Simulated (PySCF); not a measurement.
PySCF job for C2H10N2OSi, SMILES C[C@@H](N)[Si@H](N)O, PBE0/def2-TZVP. Geometry: r2SCAN-D4/def2-SVP. The structure was generated by enumeration; whether it is a known compound was not checked. One conformer was computed; it need not be the lowest.

```python
import numpy as np
from pyscf import gto, scf, dft, lo
from pyscf.data import radii
from pyscf.prop.polarizability import rks as pol

mol = gto.M(
    atom='''
    C    -1.44199066   -1.51354107   -0.65629972
    C    -1.08648226   -0.08041002   -0.26842572
    N    -1.51405273    0.32222179    1.08855875
    Si    0.76131339    0.38877479   -0.42469468
    N     1.77865802   -0.96225936   -0.05620306
    O     0.86383743    1.69379520    0.60969597
    H    -1.14052997   -1.73456940   -1.69385409
    H    -2.52772471   -1.70140851   -0.57406706
    H    -0.91678011   -2.23991534   -0.01318516
    H    -1.59930638    0.61304981   -0.96381502
    H    -1.20574422   -0.37727688    1.76815958
    H    -2.53401684    0.33112360    1.15543447
    H     1.13877140    0.77565879   -1.81324815
    H     2.70813491   -0.99294779   -0.46505446
    H     1.81218888   -1.33285104    0.88990335
    H     0.01452068    1.70989788    1.09974735
    ''',
    basis='def2-TZVP',
    charge=0,
    spin=0,
    max_memory=1600,
    verbose=4,
)
mf = dft.RKS(mol, xc='pbe0').density_fit(auxbasis='def2-universal-jkfit')
mf.grids.level = 3
mf.conv_tol = 1e-10
mf.max_cycle = 100
mf.kernel()
mf.analyze()

# [left out here: the lines that compute and print the populations, bond orders and multipoles]
```

Output:

```
[...]
MO #243 energy= 6.66389190398557   occ= 0
MO #244 energy= 6.76972267224694   occ= 0
MO #245 energy= 6.9804188019986    occ= 0
MO #246 energy= 7.16804994963452   occ= 0
MO #247 energy= 11.8213618460062   occ= 0
MO #248 energy= 22.3699242913701   occ= 0
MO #249 energy= 22.4895933926608   occ= 0
MO #250 energy= 31.8433263838773   occ= 0
MO #251 energy= 32.0513878146908   occ= 0
MO #252 energy= 43.6611338879909   occ= 0
 ** Mulliken pop on meta-lowdin orthogonal AOs  **
 ** Mulliken pop  **
pop of  0 C 1s            1.99991
pop of  0 C 2s            1.04108
pop of  0 C 3s            0.00199
pop of  0 C 4s            0.00134
pop of  0 C 5s            0.00006
pop of  0 C 2px           1.11507
pop of  0 C 2py           1.04611
pop of  0 C 2pz           1.12599
pop of  0 C 3px           0.00229
pop of  0 C 3py           0.00228
pop of  0 C 3pz           0.00204
pop of  0 C 4px           0.00053
pop of  0 C 4py           0.00042
pop of  0 C 4pz           0.00019
pop of  0 C 3dxy          0.00062
pop of  0 C 3dyz          0.00079
pop of  0 C 3dz^2         0.00131
pop of  0 C 3dxz          0.00066
pop of  0 C 3dx2-y2       0.00126
pop of  0 C 4dxy          0.00017
pop of  0 C 4dyz          0.00026
pop of  0 C 4dz^2         0.00021
pop of  0 C 4dxz          0.00005
pop of  0 C 4dx2-y2       0.00025
pop of  0 C 4f-3          0.00021
pop of  0 C 4f-2          0.00010
pop of  0 C 4f-1          0.00024
pop of  0 C 4f+0          0.00049
pop of  0 C 4f+1          0.00043
pop of  0 C 4f+2          0.00007
pop of  0 C 4f+3          0.00052
pop of  1 C 1s            1.99991
pop of  1 C 2s            1.04054
pop of  1 C 3s            0.00163
pop of  1 C 4s            0.00204
pop of  1 C 5s            0.00019
pop of  1 C 2px           1.21988
pop of  1 C 2py           1.03210
pop of  1 C 2pz           0.91711
pop of  1 C 3px           0.00173
pop of  1 C 3py           0.00255
pop of  1 C 3pz           0.00253
pop of  1 C 4px           0.00132
pop of  1 C 4py           0.00053
pop of  1 C 4pz           0.00033
pop of  1 C 3dxy          0.00097
pop of  1 C 3dyz          0.00252
pop of  1 C 3dz^2         0.00161
pop of  1 C 3dxz          0.00113
pop of  1 C 3dx2-y2       0.00192
pop of  1 C 4dxy          0.00051
pop of  1 C 4dyz          0.00026
pop of  1 C 4dz^2         0.00022
pop of  1 C 4dxz          0.00046
pop of  1 C 4dx2-y2       0.00022
pop of  1 C 4f-3          0.00030
pop of  1 C 4f-2          0.00012
pop of  1 C 4f-1          0.00024
pop of  1 C 4f+0          0.00033
pop of  1 C 4f+1          0.00030
pop of  1 C 4f+2          0.00011
pop of  1 C 4f+3          0.00037
pop of  2 N 1s            1.99993
pop of  2 N 2s            1.36638
pop of  2 N 3s            0.00498
pop of  2 N 4s            0.00085
pop of  2 N 5s            0.00005
pop of  2 N 2px           1.27981
pop of  2 N 2py           1.62782
pop of  2 N 2pz           1.18700
pop of  2 N 3px           0.00315
pop of  2 N 3py           0.01774
pop of  2 N 3pz           0.00342
pop of  2 N 4px           0.00055
pop of  2 N 4py           0.00071
pop of  2 N 4pz           0.00034
pop of  2 N 3dxy          0.00140
pop of  2 N 3dyz          0.00239
pop of  2 N 3dz^2         0.00106
pop of  2 N 3dxz          0.00032
pop of  2 N 3dx2-y2       0.00259
pop of  2 N 4dxy          0.00011
pop of  2 N 4dyz          0.00008
pop of  2 N 4dz^2         0.00012
pop of  2 N 4dxz          0.00007
pop of  2 N 4dx2-y2       0.00008
pop of  2 N 4f-3          0.00005
pop of  2 N 4f-2          0.00008
pop of  2 N 4f-1          0.00026
pop of  2 N 4f+0          0.00015
pop of  2 N 4f+1          0.00026
pop of  2 N 4f+2          0.00009
pop of  2 N 4f+3          0.00047
pop of  3 Si 1s           1.99999
pop of  3 Si 2s           1.99972
pop of  3 Si 3s           0.93027
pop of  3 Si 4s           0.00437
pop of  3 Si 5s           0.00029
pop of  3 Si 2px          1.99989
pop of  3 Si 2py          1.99989
pop of  3 Si 2pz          1.99989
pop of  3 Si 3px          0.65255
pop of  3 Si 3py          0.55011
pop of  3 Si 3pz          0.70556
pop of  3 Si 4px          0.00804
pop of  3 Si 4py          0.01171
pop of  3 Si 4pz          0.00860
pop of  3 Si 5px          0.00102
pop of  3 Si 5py          0.00184
pop of  3 Si 5pz          0.00084
pop of  3 Si 6px          0.00009
pop of  3 Si 6py          0.00016
pop of  3 Si 6pz          0.00007
pop of  3 Si 3dxy         0.00906
pop of  3 Si 3dyz         0.00817
pop of  3 Si 3dz^2        0.01632
pop of  3 Si 3dxz         0.00702
pop of  3 Si 3dx2-y2      0.01379
pop of  3 Si 4dxy         0.00291
pop of  3 Si 4dyz         0.00246
pop of  3 Si 4dz^2        0.00266
pop of  3 Si 4dxz         0.00149
pop of  3 Si 4dx2-y2      0.00290
pop of  3 Si 4f-3         0.00061
pop of  3 Si 4f-2         0.00059
pop of  3 Si 4f-1         0.00082
pop of  3 Si 4f+0         0.00089
pop of  3 Si 4f+1         0.00052
pop of  3 Si 4f+2         0.00041
pop of  3 Si 4f+3         0.00118
pop of  4 N 1s            1.99993
pop of  4 N 2s            1.34919
pop of  4 N 3s            0.00246
pop of  4 N 4s            0.00247
pop of  4 N 5s            0.00017
pop of  4 N 2px           1.38475
pop of  4 N 2py           1.60584
pop of  4 N 2pz           1.36200
pop of  4 N 3px           0.00520
pop of  4 N 3py           0.01653
pop of  4 N 3pz           0.00687
pop of  4 N 4px           0.00091
pop of  4 N 4py           0.00143
pop of  4 N 4pz           0.00069
pop of  4 N 3dxy          0.00184
pop of  4 N 3dyz          0.00121
pop of  4 N 3dz^2         0.00188
pop of  4 N 3dxz          0.00055
pop of  4 N 3dx2-y2       0.00143
pop of  4 N 4dxy          0.00027
pop of  4 N 4dyz          0.00028
pop of  4 N 4dz^2         0.00008
pop of  4 N 4dxz          0.00013
pop of  4 N 4dx2-y2       0.00014
pop of  4 N 4f-3          0.00017
pop of  4 N 4f-2          0.00020
pop of  4 N 4f-1          0.00042
pop of  4 N 4f+0          0.00043
pop of  4 N 4f+1          0.00004
pop of  4 N 4f+2          0.00026
pop of  4 N 4f+3          0.00049
pop of  5 O 1s            1.99996
pop of  5 O 2s            1.66159
pop of  5 O 3s            0.00321
pop of  5 O 4s            0.00143
pop of  5 O 5s            0.00014
pop of  5 O 2px           1.62786
pop of  5 O 2py           1.76834
pop of  5 O 2pz           1.68236
pop of  5 O 3px           0.00379
pop of  5 O 3py           0.00473
pop of  5 O 3pz           0.00522
pop of  5 O 4px           0.00099
pop of  5 O 4py           0.00147
pop of  5 O 4pz           0.00096
pop of  5 O 3dxy          0.00241
pop of  5 O 3dyz          0.00320
pop of  5 O 3dz^2         0.00117
pop of  5 O 3dxz          0.00225
pop of  5 O 3dx2-y2       0.00417
pop of  5 O 4dxy          0.00030
pop of  5 O 4dyz          0.00050
pop of  5 O 4dz^2         0.00017
pop of  5 O 4dxz          0.00015
pop of  5 O 4dx2-y2       0.00036
pop of  5 O 4f-3          0.00002
pop of  5 O 4f-2          0.00010
pop of  5 O 4f-1          0.00014
pop of  5 O 4f+0          0.00011
pop of  5 O 4f+1          0.00006
pop of  5 O 4f+2          0.00047
pop of  5 O 4f+3          0.00006
pop of  6 H 1s            0.87520
pop of  6 H 2s            0.00388
pop of  6 H 3s            0.00218
pop of  6 H 2px           0.00009
pop of  6 H 2py           0.00010
pop of  6 H 2pz           0.00064
pop of  7 H 1s            0.89083
pop of  7 H 2s            0.00407
pop of  7 H 3s            0.00208
pop of  7 H 2px           0.00068
pop of  7 H 2py           0.00012
pop of  7 H 2pz           0.00004
pop of  8 H 1s            0.88463
pop of  8 H 2s            0.00412
pop of  8 H 3s            0.00215
pop of  8 H 2px           0.00023
pop of  8 H 2py           0.00040
pop of  8 H 2pz           0.00021
pop of  9 H 1s            0.87729
pop of  9 H 2s            0.00414
pop of  9 H 3s            0.00223
pop of  9 H 2px           0.00034
pop of  9 H 2py           0.00034
pop of  9 H 2pz           0.00037
pop of  10 H 1s           0.77563
pop of  10 H 2s           0.00477
pop of  10 H 3s           0.00358
pop of  10 H 2px          0.00062
pop of  10 H 2py          0.00143
pop of  10 H 2pz          0.00072
pop of  11 H 1s           0.76829
pop of  11 H 2s           0.00531
pop of  11 H 3s           0.00368
pop of  11 H 2px          0.00082
pop of  11 H 2py          0.00154
pop of  11 H 2pz          0.00030
pop of  12 H 1s           1.12291
pop of  12 H 2s           0.00317
pop of  12 H 3s           0.00101
pop of  12 H 2px          0.00041
pop of  12 H 2py          0.00051
pop of  12 H 2pz          0.00351
pop of  13 H 1s           0.74703
pop of  13 H 2s           0.00525
pop of  13 H 3s           0.00371
pop of  13 H 2px          0.00078
pop of  13 H 2py          0.00117
pop of  13 H 2pz          0.00059
pop of  14 H 1s           0.75776
pop of  14 H 2s           0.00510
pop of  14 H 3s           0.00364
pop of  14 H 2px          0.00042
pop of  14 H 2py          0.00122
pop of  14 H 2pz          0.00090
pop of  15 H 1s           0.64251
pop of  15 H 2s           0.00934
pop of  15 H 3s           0.00561
pop of  15 H 2px          0.00141
pop of  15 H 2py          0.00175
pop of  15 H 2pz          0.00138
 [note: PySCF takes these on meta-Lowdin orbitals]
 ** Mulliken atomic charges  **
charge of    0C =     -0.34697
charge of    1C =     -0.23400
charge of    2N =     -0.50230
charge of    3Si =      1.05332
charge of    4N =     -0.74825
charge of    5O =     -0.77766
charge of    6H =      0.11791
charge of    7H =      0.10218
charge of    8H =      0.10825
charge of    9H =      0.11528
charge of   10H =      0.21326
charge of   11H =      0.22006
charge of   12H =     -0.13152
charge of   13H =      0.24146
charge of   14H =      0.23097
charge of   15H =      0.33801
Dipole moment(X, Y, Z, Debye): -1.41050, -2.24095,  0.65898
Mulliken charges [-0.3443 -0.1226 -0.5565  0.537  -0.6394 -0.5363  0.1211  0.1115  0.1095
  0.1098  0.2245  0.2231 -0.0533  0.2448  0.2332  0.338 ] spin [0. 0. 0. 0. 0. 0. 0. 0. 0. 0. 0. 0. 0. 0. 0. 0.]
lowdin charges [-0.3285 -0.4515 -0.1609  0.0729 -0.2649 -0.1456  0.1295  0.1154  0.1208
  0.1529  0.1536  0.1508 -0.036   0.1601  0.1548  0.1765] spin [0. 0. 0. 0. 0. 0. 0. 0. 0. 0. 0. 0. 0. 0. 0. 0.]
meta_lowdin charges [-0.347  -0.234  -0.5023  1.0533 -0.7482 -0.7777  0.1179  0.1022  0.1082
  0.1153  0.2133  0.2201 -0.1315  0.2415  0.231   0.338 ] spin [0. 0. 0. 0. 0. 0. 0. 0. 0. 0. 0. 0. 0. 0. 0. 0.]
IAO charges [-0.4293 -0.305  -0.573   1.2224 -0.8728 -0.8289  0.1468  0.1306  0.137
  0.1451  0.2454  0.2523 -0.1639  0.2746  0.2636  0.3551] spin [0. 0. 0. 0. 0. 0. 0. 0. 0. 0. 0. 0. 0. 0. 0. 0.]
bond order C1-C2: Mayer 1.012, Wiberg (Lowdin) 1.297
bond order C1-N3: Mayer 0.005, Wiberg (Lowdin) 0.128
bond order C2-N3: Mayer 0.938, Wiberg (Lowdin) 1.376
bond order C1-Si4: Mayer 0.010, Wiberg (Lowdin) 0.137
bond order C2-Si4: Mayer 0.948, Wiberg (Lowdin) 0.983
bond order N3-Si4: Mayer 0.033, Wiberg (Lowdin) 0.144
bond order Si4-N5: Mayer 1.156, Wiberg (Lowdin) 1.513
bond order Si4-O6: Mayer 1.227, Wiberg (Lowdin) 1.654
bond order C1-H7: Mayer 0.964, Wiberg (Lowdin) 0.896
bond order C1-H8: Mayer 0.962, Wiberg (Lowdin) 0.903
bond order C1-H9: Mayer 0.957, Wiberg (Lowdin) 0.901
bond order C2-H10: Mayer 0.937, Wiberg (Lowdin) 0.807
bond order N3-H11: Mayer 0.932, Wiberg (Lowdin) 0.949
bond order N3-H12: Mayer 0.930, Wiberg (Lowdin) 0.951
bond order Si4-H13: Mayer 0.946, Wiberg (Lowdin) 0.896
bond order Si4-H14: Mayer 0.021, Wiberg (Lowdin) 0.100
bond order N5-H14: Mayer 0.918, Wiberg (Lowdin) 0.953
bond order N5-H15: Mayer 0.916, Wiberg (Lowdin) 0.957
bond order Si4-H16: Mayer 0.028, Wiberg (Lowdin) 0.118
bond order O6-H16: Mayer 0.829, Wiberg (Lowdin) 0.961
dipole / D [-1.4105 -2.241   0.659 ] traceless quadrupole (Buckingham) / D A [[ 7.719  -5.8332 -2.1638]
 [-5.8332 -9.2367 -5.2262]
 [-2.1638 -5.2262  1.5178]]
ESP charges [-0.7374  0.4684 -0.977   0.787  -1.1012 -0.6752  0.1635  0.1666  0.1796
 -0.0121  0.3624  0.3549 -0.1555  0.4177  0.4011  0.3573]
Isotropic polarizability 68.7292105187
Polarizability anisotropy 7.27832082534
 [note: both in bohr^3. PySCF takes this anisotropy from the diagonal elements only, so it depends on the axes; the rotation-invariant anisotropy also includes the off-diagonal elements (xy 2.20, xz -2.82, yz 1.84) and is larger]
```

Self-consistency was reached.

Cost: very roughly 2.7 core-minutes.
